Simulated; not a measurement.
Input and output for MoN(NMe2)3 (C₆H₁₈MoN₄).

```yaml
crystal:
  periodic: [false, false, false]
  atoms:
    - {symbol: Mo, position_ang: [-0.093820, 0.060716, 0.698680]}
    - {symbol: N, position_ang: [-0.309587, 0.200585, 2.331759]}
    - {symbol: N, position_ang: [1.868479, -0.046268, 0.427577]}
    - {symbol: C, position_ang: [2.437797, -0.170921, -0.907012]}
    - {symbol: C, position_ang: [2.900040, -0.017485, 1.453220]}
    - {symbol: H, position_ang: [3.118324, 0.681848, -1.145374]}
    - {symbol: H, position_ang: [1.648365, -0.189267, -1.688403]}
    - {symbol: H, position_ang: [3.032500, -1.109908, -1.015437]}
    - {symbol: H, position_ang: [2.444126, 0.079711, 2.455328]}
    - {symbol: H, position_ang: [3.515838, -0.949134, 1.433391]}
    - {symbol: H, position_ang: [3.600433, 0.838594, 1.298117]}
    - {symbol: N, position_ang: [-0.898699, 1.693672, -0.090332]}
    - {symbol: C, position_ang: [-0.897212, 1.911997, -1.529882]}
    - {symbol: C, position_ang: [-1.537497, 2.791281, 0.620556]}
    - {symbol: H, position_ang: [-1.934499, 2.008982, -1.932086]}
    - {symbol: H, position_ang: [-0.412595, 1.071234, -2.070668]}
    - {symbol: H, position_ang: [-0.346243, 2.843619, -1.804870]}
    - {symbol: H, position_ang: [-1.527581, 2.602757, 1.709547]}
    - {symbol: H, position_ang: [-1.014744, 3.758678, 0.424396]}
    - {symbol: H, position_ang: [-2.597418, 2.922540, 0.293580]}
    - {symbol: N, position_ang: [-1.039665, -1.602606, 0.174281]}
    - {symbol: C, position_ang: [-1.768857, -2.511333, 1.046121]}
    - {symbol: C, position_ang: [-1.064062, -2.049092, -1.211997]}
    - {symbol: H, position_ang: [-2.838758, -2.597520, 0.737082]}
    - {symbol: H, position_ang: [-1.733828, -2.153577, 2.091183]}
    - {symbol: H, position_ang: [-1.336136, -3.540384, 1.009346]}
    - {symbol: H, position_ang: [-0.502661, -1.356420, -1.874880]}
    - {symbol: H, position_ang: [-0.604965, -3.060738, -1.326691]}
    - {symbol: H, position_ang: [-2.107067, -2.111560, -1.606561]}
basis:
  gaussian: {orbitals: def2-SVPD, final_grid: {core_spheres: 8, valence_spheres: 7, degree: 23}}
magnetization: {spin_polarized: true, initial_magnetization: 0}
hamiltonian: {xc: {name: PBE0}, pseudopotentials: {relativity: none}}
scf: {lower_state_search: off}
```

```sh
$ dft run in.yaml --threads 2 --pin off --events-out ev --progress --plain --max-ram 32768MiB --backend cuda --devices 0, --max-vram 18GiB
```

Shortened log:

```
Functional definition: PBE0
3208 factors; their error is unknown
mean field evaluation 1: about -14287.5679 eV, gradient 7.2e1 eV
mean field evaluation 2: about -14179.3540 eV, gradient 1.7e2 eV
mean field evaluation 4: about -14308.4956 eV, gradient 1.6e1 eV
mean field evaluation 8: about -14309.5087 eV, gradient 4.1e-1 eV
mean field evaluation 16: about -14309.4583 eV, gradient 6.9e-4 eV
mean field -14309.45830091 eV, -525.8628932594 hartree, gradient 6.8e-6 eV, S^2 0.000000; 0 other end points of the search recorded, 0 dependent functions left out
reference -14309.45834906 eV, -525.8628950286 hartree; 48, 48 occupied and 330, 330 virtual orbitals, 3208 factors
Total energy: -14309.45834906 eV, -525.8628950286 hartree
Checks for a lower state left out: stability, starts, cluster_reference, orbital_swaps, neighbouring_geometries, increment
```

Run time 8 s (2 threads of AMD EPYC 7R13 on a shared host and a share (18 GiB) of an NVIDIA H100 80GB HBM3), peak host memory 0.96 GiB.

In the def2 sets Mo takes a core potential; there is no spin–orbit coupling.
